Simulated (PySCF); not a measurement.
# Fm (fermium, neutral) across methods

[Rn] 5f12 7s2, one real determinant. All numbers are calculated (PySCF 2.14, the spin-free X2C one-electron Hamiltonian (Gaussian nucleus), in cc-pVDZ-X2C).

```csv
method,E (hartree),mean ε 5f β (eV),mean ε 7s α (eV),mean ε 7s β (eV),Σ⟨r²⟩ (bohr²),⟨S²⟩
PBE0,-34728.30,-6.304,-4.595,-4.515,88.31,2.002
UHF,-34718.15242,-11.719,-5.521,-5.454,92.25,2.004
r2SCAN,-34728.00,-4.445,-4.139,-4.043,88.63,2.004
PBE,-34729.57,-4.239,-4.059,-3.973,87.84,2.002
```

Q: Estimate the same row for LDA.

A: E (hartree) = -34709.45; mean ε 5f β (eV) = -4.356; mean ε 7s α (eV) = -4.263; mean ε 7s β (eV) = -4.179; Σ⟨r²⟩ (bohr²) = 86.91; ⟨S²⟩ = 2.001.

⟨L²⟩ = 24.02 against 30 for a pure H term, so this real determinant mixes terms. Spin-orbit coupling, absent here, splits the open shell strongly.
